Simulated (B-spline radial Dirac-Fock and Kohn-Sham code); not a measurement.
Elastic and transport cross sections of darmstadtium for electrons

The computed values come from a radial B-spline solver: relativistic (Dirac) partial waves in the static field of the Dirac-Fock atom with Furness-McCarthy exchange, without polarisation or absorption potentials. σ_tr1 and σ_tr2 weight the cross section with 1 − P₁ and 1 − P₂ of cos θ; "backward" is the share scattered beyond 90°.

| energy (eV) | σ (a₀²) | σ_tr1 (a₀²) | σ_tr2 (a₀²) | σ/σ_tr1 | backward (%) |
| --- | --- | --- | --- | --- | --- |
| 705 | 12.2 | 3.33 | 4.25 | 3.65 | 13 |
| 741 | 12.0 | 3.27 | 4.11 | 3.67 | 13 |
| 749 | 12.0 | 3.26 | 4.07 | 3.68 | 13 |
| 997 | 11.0 | 2.83 | 3.19 | 3.88 | 12 |
| 1000 | ? | ? | ? | ? | ? |
| 1160 | 10.4 | 2.57 | 2.76 | 4.05 | 11 |
| 1170 | 10.4 | 2.55 | 2.74 | 4.06 | 11 |
| 1270 | 10.0 | 2.41 | 2.53 | 4.17 | 11 |
| 1470 | 9.47 | 2.15 | 2.19 | 4.41 | 9.7 |
| 1500 | 9.39 | 2.11 | 2.15 | 4.45 | 9.5 |

Q: Fill in the row for 1 keV.

A: σ = 11.0 a₀², σ_tr1 = 2.83 a₀², σ_tr2 = 3.18 a₀², σ/σ_tr1 = 3.88, backward 12 %. The ratio σ/σ_tr1 is roughly the number of elastic collisions that randomise the direction.
